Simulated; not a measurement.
Ra XIV, 75 electrons, occupied as [Xe] 4f14 5d7.

Method: scalar-relativistic Kohn-Sham, LB94 model potential, spin-polarised, spherical densities, finite nucleus; open shells are filled with parallel spins first (spin-orbit coupling, left out, can overturn this in heavy ions); Fermi nuclear charge, rms radius 5.7211 fm; computed with a radial shooting solver on a logarithmic mesh with Libxc functionals.

Energy parts (hartree):
kinetic: 28844.5867
electron-nucleus: -62113.5321
Hartree: 8783.4755
(The LB94 potential has no energy functional, so no total or exchange-correlation energy is given.)

Orbitals (lengths in bohr, moments of r in powers of bohr; <r^-3> diverges for s and p1/2):
orbital,occ.,eigenvalue (hartree),<r^-3>,<1/r>
1s up,1,-3846.806,-,113.6
1s down,1,-3846.807,-,113.6
2s up,1,-714.7189,-,26.75
2s down,1,-714.7121,-,26.75
2p up,3,-604.0792,39650,22.87
2p down,3,-604.0743,39650,22.87
3s up,1,-183.8912,-,9.889
3s down,1,-183.8834,-,9.888
3p up,3,-152.7944,9448,8.788
3p down,3,-152.7865,9447,8.788
3d up,5,-123.8501,1092,8.199
3d down,5,-123.8358,1092,8.199
4s up,1,-51.38769,-,4.290
4s down,1,-51.36813,-,4.288
4p up,3,-41.23495,2409,3.814
4p down,3,-41.22031,2407,3.812
4d up,5,-30.33839,252.1,3.451
4d down,5,-30.32779,251.8,3.449
4f up,7,-18.55474,55.39,3.110
4f down,7,-18.54827,55.33,3.108
5s up,1,-17.00295,-,1.938
5s down,1,-16.99688,-,1.944
5p up,3,-13.84284,570.7,1.689
5p down,3,-13.81747,577.4,1.696
5d up,5,-10.32004,50.34,1.425
5d down,2,-10.27523,51.09,1.432

The highest occupied level is 5d down at -279.60 eV. Spin moment in Bohr magnetons: 3.

Time and hardware: the calculation behind this took 0.43 s of wall time on one thread (processor not recorded).
